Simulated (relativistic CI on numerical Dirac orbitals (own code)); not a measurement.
Calculated levels, Rf LXI

Computed by Dirac-Coulomb-Breit CI, orbitals from a KLI potential per configuration, model QED (radiative potential, 1s self-energy scaled to tabulated hydrogen-like ionisation energies), unscaled Slater integrals (own radial code, finite nucleus).

Configurations in the expansion (outside the closed core [Ar] 3d10): 4s²4p⁶4d⁸, 4s²4p⁶4d⁷4f, 4s²4p⁵4d⁹, 4s²4p⁵4d⁸4f, 4s4p⁶4d⁹, 4s4p⁶4d⁸4f, 4s²4p⁶4d⁷5s, 4s²4p⁶4d⁶4f5s, 4s²4p⁶4d⁷5p, 4s²4p⁵4d⁸5s, 4s²4p⁶4d⁷5f, 4s²4p⁶4d⁶5s5p, 4p⁶4d⁹4f, 4s²4p⁶4d⁷6p, 4s4p⁶4d⁸5p, 4p⁶4d⁹5p, 4p⁶4d¹⁰, 4p⁵4d¹⁰4f, 4p⁶4d⁹5s, 4p⁵4d¹⁰5s, 4p⁵4d⁹4f5s. Double excitations out of closed p, d and f shells are left out; levels of such configurations are missing from the list, as are those of other unlisted configurations, and high levels can miss mixing partners.

The lowest level is 4s²4p⁶4d⁸ ³F4, with 83 % of that term; Hund's rules for 4s²4p⁶4d⁸ give ³F with J = 4, in agreement.

| No. | Configuration | Term | J | E (Ry) | % | Lifetime (s) |
| --- | --- | --- | --- | --- | --- | --- |
| 1 | 4s²4p⁶4d⁸ | ³F | 4 | 0.0000 | 83 |  |
| 2 | 4s²4p⁶4d⁸ | ¹D | 2 | 0.4408 | 48 | 2.45e+01 |
| 3 | 4s²4p⁶4d⁸ | ¹S | 0 | 1.5213 | 54 | 6.56e-02 |
| 4 | 4s²4p⁶4d⁸ | ³F | 3 | 7.5636 | 100 | 7.59e-08 |
| 5 | 4s²4p⁶4d⁸ | ³P | 2 | 8.0379 | 51 | 1.33e-07 |
| 6 | 4s²4p⁶4d⁸ | ³P | 1 | 8.2570 | 100 | 1.07e-07 |
| 7 | 4s²4p⁶4d⁸ | ¹G | 4 | 8.2653 | 83 | 2.89e-07 |
| 8 | 4s²4p⁶4d⁸ | ³F | 2 | 15.4954 | 64 | 5.05e-08 |
| 9 | 4s²4p⁶4d⁸ | ³P | 0 | 16.7100 | 54 | 4.31e-08 |
| 10 | 4d⁷(2G)4f | ³G° | 4 | 24.6999 | 29 | 1.93e-10 |
| 11 | 4d⁷(4F)4f | ⁵G° | 5 | 24.8962 | 25 | 3.87e-10 |
| 12 | 4d⁷(2G)4f | ³F° | 3 | 24.9946 | 22 | 6.05e-11 |
| 13 | 4d⁷(2G)4f | ³P° | 2 | 25.0287 | 26 | 3.64e-10 |
| 14 | 4d⁷(2D)4f | ³F° | 2 | 25.1461 | 45 | 1.01e-10 |
| 15 | 4d⁷(4F)4f | ³H° | 6 | 25.1543 | 25 | 3.75e-04 |
| 16 | 4d⁷(4F)4f | ³I° | 7 | 25.1975 | 33 | 3.58e-02 |
| 17 | 4d⁷(2P)4f | ³D° | 1 | 25.3470 | 61 | 8.15e-11 |
| 18 | 4d⁷(2P)4f | ³G° | 4 | 25.4736 | 30 | 6.01e-09 |
| 19 | 4d⁷(2D)4f | ³G° | 3 | 25.6435 | 31 | 1.42e-09 |
| 20 | 4d⁷(2D)4f | ³P° | 0 | 25.8901 | 63 | 7.95e-09 |
| 21 | 4d⁷(2D)4f | ³F° | 3 | 26.2244 | 33 | 3.70e-09 |
| 22 | 4d⁷(2D)4f | ³H° | 5 | 26.2797 | 26 | 4.37e-09 |
| 23 | 4d⁷(2D)4f | ³P° | 1 | 26.3963 | 33 | 2.37e-10 |
| 24 | 4d⁷(2D)4f | ³G° | 4 | 26.5029 | 28 | 1.36e-08 |
| 25 | 4d⁷(2D)4f | ³D° | 2 | 26.5085 | 30 | 7.92e-10 |
| 26 | 4d⁷(2G)4f | ³H° | 6 | 27.1869 | 46 | 2.05e-06 |
| 27 | 4d⁷(4F)4f | ⁵I° | 8 | 27.2904 | 52 | 6.64e-06 |
| 28 | 4d⁷(4F)4f | ³D° | 2 | 27.4688 | 32 | 1.19e-09 |
| 29 | 4d⁷(2G)4f | ³I° | 7 | 27.5011 | 43 | 4.70e-06 |
| 30 | 4d⁷(2G)4f | ³D° | 3 | 27.5860 | 31 | 2.13e-11 |
| 31 | 4d⁷(2P)4f | ³G° | 5 | 27.8705 | 51 | 1.07e-08 |
| 32 | 4d⁷(2P)4f | ³F° | 4 | 28.0441 | 42 | 7.13e-11 |
| 33 | 4s²4p⁶4d⁷4f | ³D° | 2 | 28.2847 | 21 | 1.13e-11 |
| 34 | 4d⁷(2D)4f | ³F° | 4 | 28.4611 | 34 | 6.58e-12 |
| 35 | 4d⁷(2D)4f | ³H° | 6 | 28.4711 | 52 | 4.98e-06 |
| 36 | 4d⁷(2G)4f | ³F° | 4 | 28.8513 | 31 | 4.29e-12 |
| 37 | 4d⁷(2D)4f | ³P° | 2 | 28.9106 | 28 | 1.38e-10 |
| 38 | 4d⁷(2G)4f | ³P° | 1 | 28.9848 | 32 | 3.06e-12 |
| 39 | 4d⁷(2D)4f | ³G° | 5 | 29.1663 | 40 | 1.67e-11 |
| 40 | 4d⁷(2D)4f | ³G° | 5 | 29.2247 | 28 | 1.04e-12 |
| 41 | 4d⁷(2D)4f | ³D° | 3 | 29.2597 | 38 | 2.46e-11 |
| 42 | 4d⁷(2D)4f | ³F° | 3 | 29.6413 | 24 | 9.88e-13 |
| 43 | 4s²4p⁵4d⁹ | ³F° | 4 | 30.0826 | 67 | 1.72e-12 |
| 44 | 4d⁷(2D)4f | ³D° | 1 | 30.2166 | 28 | 1.22e-12 |
| 45 | 4s²4p⁵4d⁹ | ¹D° | 2 | 30.4396 | 27 | 1.25e-12 |
| 46 | 4s²4p⁵4d⁹ | ³D° | 3 | 30.5151 | 45 | 1.47e-12 |
| 47 | 4s²4p⁵4d⁹ | ¹P° | 1 | 31.3868 | 31 | 1.42e-12 |
| 48 | 4d⁷(4F)4f | ⁵G° | 3 | 32.0109 | 47 | 7.52e-11 |
| 49 | 4d⁷(4F)4f | ⁵F° | 2 | 32.2550 | 32 | 9.71e-11 |
| 50 | 4d⁷(4F)4f | ⁵G° | 4 | 32.2850 | 37 | 4.57e-10 |
| 51 | 4d⁷(4P)4f | ⁵D° | 1 | 32.4500 | 42 | 3.47e-11 |
| 52 | 4d⁷(4P)4f | ⁵D° | 0 | 32.5272 | 66 | 6.45e-11 |
| 53 | 4d⁷(4F)4f | ⁵I° | 6 | 32.6360 | 27 | 7.58e-08 |
| 54 | 4d⁷(2H)4f | ¹D° | 2 | 32.6453 | 20 | 3.23e-11 |
| 55 | 4d⁷(4F)4f | ⁵H° | 5 | 32.6537 | 31 | 1.08e-10 |
| 56 | 4d⁷(2F)4f | ³H° | 4 | 32.6698 | 48 | 5.18e-10 |
| 57 | 4s²4p⁶4d⁷4f | ³D° | 2 | 32.6718 | 21 | 7.31e-11 |
| 58 | 4d⁷(2H)4f | ³L° | 7 | 32.7873 | 36 | 1.55e-07 |
| 59 | 4d⁷(2D)4f | ³G° | 3 | 32.8062 | 33 | 7.89e-11 |
| 60 | 4d⁷(2H)4f | ³K° | 6 | 32.8471 | 28 | 1.46e-07 |
| 61 | 4d⁷(2H)4f | ³G° | 3 | 32.8597 | 27 | 4.33e-11 |
| 62 | 4d⁷(2H)4f | ³L° | 8 | 32.9013 | 51 | 1.65e-06 |
| 63 | 4d⁷(2G)4f | ³I° | 5 | 32.9018 | 37 | 2.91e-11 |
| 64 | 4d⁷(4F)4f | ⁵D° | 1 | 32.9106 | 38 | 5.67e-11 |
| 65 | 4d⁷(4P)4f | ³D° | 3 | 33.0538 | 22 | 8.44e-11 |
| 66 | 4d⁷(2D)4f | ³H° | 4 | 33.1726 | 28 | 1.38e-08 |
| 67 | 4d⁷(4P)4f | ⁵G° | 2 | 33.2075 | 42 | 1.99e-10 |
| 68 | 4d⁷(2H)4f | ³G° | 5 | 33.2297 | 39 | 3.72e-10 |
| 69 | 4d⁷(2H)4f | ¹I° | 6 | 33.3172 | 33 | 4.15e-07 |
| 70 | 4s²4p⁶4d⁷4f | ³G° | 4 | 33.3296 | 25 | 6.58e-11 |

Energies count from the lowest computed level; ° marks odd parity; lifetimes are radiative, by E1, M1, E2, M2, E3 decay to levels of this space only. Percentages are summed over parent terms; the parents shown are those of the largest component, closed shells are left out there.

The mean weight of the leading LS term, summed over parents, in these 70 levels is 40 %, and that of the leading jj configuration (from the same eigenvectors) 94 %, so jj coupling describes them better and the LS labels are nominal.

At this charge energies of transitions that change n are usually good to better than 1 %, and those within a shell (Δn = 0) to a few per cent.

LS names give the leading component of a level, which can be under half, so a name can repeat, a term be missing and a line seem to break the LS rules.

The calculation behind this took 2.3 s of wall time on one thread of Intel Xeon 6975P-C (Granite Rapids). The host was shared with other jobs.
